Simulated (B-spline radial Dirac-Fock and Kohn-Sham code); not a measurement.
**Elastic scattering of 122 eV positrons by neutral plutonium**

Method: relativistic (Dirac) partial waves in the static field of the Dirac-Fock atom, without polarisation or absorption potentials. Computed with a radial B-spline solver. Below a few hundred eV the neglected polarisation potential matters, most of all at small angles.

| θ (°) | dσ/dΩ (Å²/sr) |
| --- | --- |
| 0 | 49.3 |
| 10 | 19.7 |
| 20 | 3.91 |
| 30 | 1.28 |
| 40 | 0.602 |
| 50 | 0.358 |
| 60 | 0.241 |
| 70 | 0.173 |
| 80 | 0.132 |
| 90 | 0.104 |
| 100 | 0.0859 |
| 110 | 0.0730 |
| 120 | 0.0637 |
| 130 | 0.0569 |
| 140 | 0.0520 |
| 150 | 0.0486 |
| 160 | 0.0463 |
| 170 | 0.0450 |
| 180 | 0.0446 |

The total elastic cross section is 8.59 Å², the first transport cross section 1.45 Å² and the second, weighted with (3/2) sin²θ, 2.46 Å². The mean deflection is ⟨1 − cos θ⟩ = 0.169, and 4.9 % of the collisions scatter beyond 90°.

Phase shifts modulo π (rad) for κ = −1 to −5: -0.448, 0.719, 1.533, -1.066, -0.715.
